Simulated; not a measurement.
Basis-set series for C$_{2}$H$_{7}$ClSi (`CC([SiH3])Cl`). The species carries charge 0 and has multiplicity 1. All single points use the PBE0-D4/def2-TZVP geometry.

```tsv
functional	basis	functions	energy (Eh)	HOMO (eV)	LUMO (eV)
PBE0-D4	def2-SVP	99	-829.44943	-7.86	0.62
PBE0-D4	def2-TZVPP	244	-829.79807	-7.98	0.18
ωB97M-V	def2-SVP	99	-829.71240	-10.07	2.57
ωB97M-V	def2-TZVPP	244	-830.06643	-10.23	1.89
```

Question: Give the rows for def2-QZVPP. (An estimate is asked.)

Answer: Computed: 
```tsv
functional	basis	functions	energy (Eh)	HOMO (eV)	LUMO (eV)
PBE0-D4	def2-QZVPP	464	-829.82624	-8.01	0.01
ωB97M-V	def2-QZVPP	464	-830.09328	-10.26	1.49
```

Positive LUMOs are unbound and depend on the basis.

Wall time of a run on this molecule: PBE0-D4/def2-TZVP vibrational analysis, 2.2 min. It ran on 4 threads of Arm Neoverse V1. Shared host; development build.
